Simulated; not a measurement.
Compare A (`FC(F)[SiH2][SiH3]`) with its isomer B (`C[Si](F)(F)[SiH3]`).

Gas-phase electronic energies from the program, PBE0-D4/def2-TZVP geometries. CBS: MP2 limit from def2 TZ/QZ plus the TZ coupled-cluster correction, frozen cores. Functionals use def2-TZVPP. B3LYP here is the variant with VWN-RPA as its local correlation; programs differ in this. Each species was taken in one conformer, which may not be the lowest.

Which isomer does CCSD(T)/CBS put lower? Give the gap. (Estimate.)

The program gave: B, by 111.0 kcal/mol.

Give E(B) − E(A) in kcal/mol with HF/def2-TZVPP, CCSD(T)/def2-TZVPP, B3LYP-D4, B2PLYP, r2SCAN-D4, ωB97M-V, MP2/def2-TZVPP. (Best estimate.)

The calculation gave: HF/def2-TZVPP -109.9, CCSD(T)/def2-TZVPP -108.7, B3LYP-D4 -106.7, B2PLYP -109.3, r2SCAN-D4 -107.8, ωB97M-V -107.7, MP2/def2-TZVPP -113.6. None reverses the order clearly.

Largest T1 diagnostic: 0.013.

From PBE to PBE0 (25 % exact exchange), in def2-TZVPP and without D4, E(B) − E(A) moves by −3.3 kcal/mol.

Wall-clock times of runs on species here (11 atoms): PBE0-D4/def2-TZVPP single point (2 runs), 2.8 to 3.4 s each; CCSD(T)/def2-TZVPP single point (2 runs), 2.8 to 2.9 min each. They ran on 4 threads of Arm Neoverse V1. The hosts were shared, and the program was a development build.
